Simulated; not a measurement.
Consider the ligand exchange at the Al–N bond: `[CH3][Al]([NH2])[SH]` + H₂S → `[CH3][Al]([SH])[SH]` + NH₃.

Program: an electronic-structure code. Geometries: PBE0-D4/def2-TZVP. ΔE: electronic, gas phase. CBS: def2 TZ/QZ extrapolation, frozen cores. DFT in def2-TZVPP. One conformer a species, not always the lowest.

```tsv
level	ΔE (kJ/mol)
ωB97X-V	-23.9
B2PLYP	-22.5
SCS-MP2/def2-TZVPP	-22.9
SCS-MP2/def2-QZVPP	-23.7
```

(1) What does CCSD(T)/CBS give? (Best estimate.)

Largest T1 diagnostic among the species: 0.011.

## Answers

(1) Computed: -26.4 kJ/mol. The listed levels differ from it by 2.5, 3.9, 3.5, 2.7 kJ/mol.

In def2-TZVPP, CCSD(T) changes the Hartree–Fock value by −3.9 kJ/mol (the triples alone add −2.1 kJ/mol) and MP2 changes it by −6.4 kJ/mol.

CCSD(T)/CBS has its own doubt, a few kJ/mol and more with outer-core shells, so smaller differences from it don't rank the levels.

Wall times of runs on species here: CCSD(T)/def2-QZVPP single point (4 runs), 8 to 17 s each. They ran on 2 threads of AMD EPYC 7R13 (where recorded), plus one NVIDIA H100 GPU for 2 of the runs. Some shared hosts and GPUs; development build.
